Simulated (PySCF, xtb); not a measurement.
1-butanol (C4H10O), SMILES CCCCO. Atoms are numbered in the order given.

```xyz
15

C     -0.2936    -2.5154     0.0000
C      0.5268    -1.2265     0.0000
C     -0.3372     0.0342     0.0000
C      0.4705     1.3211     0.0000
O     -0.4255     2.4139     0.0000
H     -0.9445    -2.5726     0.8882
H      0.3518    -3.4079     0.0000
H     -0.9445    -2.5726    -0.8882
H      1.1934    -1.2138    -0.8815
H      1.1934    -1.2138     0.8815
H     -1.0005     0.0413    -0.8827
H     -1.0005     0.0413     0.8827
H      1.1342     1.3381    -0.8905
H      1.1342     1.3381     0.8905
H      0.0881     3.2305     0.0000
```

Geometry optimised at B3LYP-D3(BJ)/def2-SVP. One conformer was computed; it need not be the lowest.

The numbers are results of IEF-PCM-PBE0/def2-SVP run with PySCF, not measurements.

The values are the electrostatic part of the solvation free energy, E(continuum) − E(gas) at the gas-phase geometry, in a cavity of scaled van der Waals radii (PySCF's table); cavitation and dispersion terms are not included. In vacuum the orbital gap is 9.36 eV. The dipole moment in vacuum is 1.50 D.

Computed values in water (ε = 78.36), acetone (ε = 20.49), 2-propanol (ε = 19.26):
```tsv
solvent	ε	ΔG(elec) (kcal/mol)	dipole (D)	gap (eV)
water	78.36	-4.3	1.92	9.58
acetone	20.49	-4.0	1.89	9.58
2-propanol	19.26	-4.0	1.89	9.57
```

For comparison, GFN2-xTB/ALPB(water) (xtb, at the GFN2-xTB geometry, all terms of that model) gives -4.7 kcal/mol.
